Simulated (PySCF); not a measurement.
Species: C7H12P (charge +1).
Bonds: C1–C2 (double), C2–P3, P3–C4, P3–C5, C5–C6, C6–C7 (double), C7–C8, P3–C8. Hydrogens: H9, H10 on C1; H11 on C2; H12, H13, H14 on C4; H15, H16 on C5; H17 on C6; H18 on C7; H19, H20 on C8.

The same species was optimised twice, with GFN2-xTB and with PBE0-D3(BJ)/def2-SVP (PySCF), and the same property calculations (PySCF, gas phase) were run on both structures.

```csv
coordinate,GFN2-xTB,PBE0-D3(BJ)/def2-SVP,change
C6=C7 (Å),1.321,1.337,+0.016
C1=C2 (Å),1.326,1.336,+0.010
C2–P3 (Å),1.799,1.789,-0.010
P3–C4 (Å),1.805,1.796,-0.009
C5–C6 (Å),1.507,1.505,-0.002
C7–C8 (Å),1.507,1.505,-0.002
P3–C8 (Å),1.831,1.832,+0.001
P3–C5 (Å),1.829,1.829,0.000
C1–C2–P3 (°),121.8,122.7,+0.9
C5–P3–C8 (°),96.8,97.5,+0.7
C4–P3–C8 (°),111.8,111.3,-0.5
P3–C8–C7 (°),103.4,103.1,-0.3
P3–C5–C6 (°),103.5,103.2,-0.3
C2–P3–C4 (°),109.7,109.4,-0.3
C2–P3–C8 (°),112.9,113.2,+0.3
C2–P3–C5 (°),113.4,113.3,-0.1
C1–C2–P3–C4 (°),172,162,-10
```

Rotational constants: A = 2265, B = 1552, C = 1276 MHz (GFN2-xTB) against A = 2277, B = 1537, C = 1276 MHz (PBE0-D3(BJ)/def2-SVP). Point groups within 0.08 Å: C1 and C1.

On the GFN2-xTB structure: HOMO (eV) -11.75 [PBE0/pcSseg-1]; LUMO (eV) -5.59 [PBE0/pcSseg-1]; GIAO shielding of C1 (ppm) 28.6 [PBE0/pcSseg-1]; GIAO shielding of C2 (ppm) 59.6 [PBE0/pcSseg-1]; GIAO shielding of P3 (ppm) 297.8 [PBE0/pcSseg-1]; GIAO shielding of C4 (ppm) 177.0 [PBE0/pcSseg-1]; GIAO shielding of C5/C8 (mean) (ppm) 146.3 [PBE0/pcSseg-1]; GIAO shielding of C6/C7 (mean) (ppm) 51.9 [PBE0/pcSseg-1].

Question: What do these properties become on the PBE0-D3(BJ)/def2-SVP structure?

Answer: 
| property | level | on GFN2-xTB | on PBE0-D3(BJ)/def2-SVP | change |
| --- | --- | --- | --- | --- |
| HOMO (eV) | PBE0/pcSseg-1 | -11.75 | -11.69 | +0.06 |
| LUMO (eV) | PBE0/pcSseg-1 | -5.59 | -5.59 | 0.00 |
| energy, GFN2-xTB geometry as zero (kcal/mol) | PBE0/pcSseg-1 | 0.0 | -0.6 | -0.6 |
| GIAO shielding of C1 (ppm) | PBE0/pcSseg-1 | 28.6 | 25.2 | -3.4 |
| GIAO shielding of C2 (ppm) | PBE0/pcSseg-1 | 59.6 | 59.2 | -0.4 |
| GIAO shielding of P3 (ppm) | PBE0/pcSseg-1 | 297.8 | 295.9 | -1.9 |
| GIAO shielding of C4 (ppm) | PBE0/pcSseg-1 | 177.0 | 175.5 | -1.5 |
| GIAO shielding of C5/C8 (mean) (ppm) | PBE0/pcSseg-1 | 146.3 | 147.3 | +1.0 |
| GIAO shielding of C6/C7 (mean) (ppm) | PBE0/pcSseg-1 | 51.9 | 48.7 | -3.2 |

The heavy atoms differ by 0.049 Å rms after alignment. Among bonds between heavy atoms C6=C7 changes most (+0.016 Å). Changes are differences of the printed values. Neither structure is proved a minimum here. The structure is a single PBE0-D3(BJ)/def2-SVP conformer in the gas phase; no vibrational or solvent corrections.

Wall times with 20 atoms in the input: PBE0/pcSseg-1 NMR shielding (2 runs), 31 to 40 s each; PBE0-D3(BJ)/def2-SVP geometry optimisation, 1.8 min. They ran on one thread of Arm Neoverse V1 (where recorded). The times give a sense of scale, and aren't a controlled comparison. Some hosts were shared with other jobs.
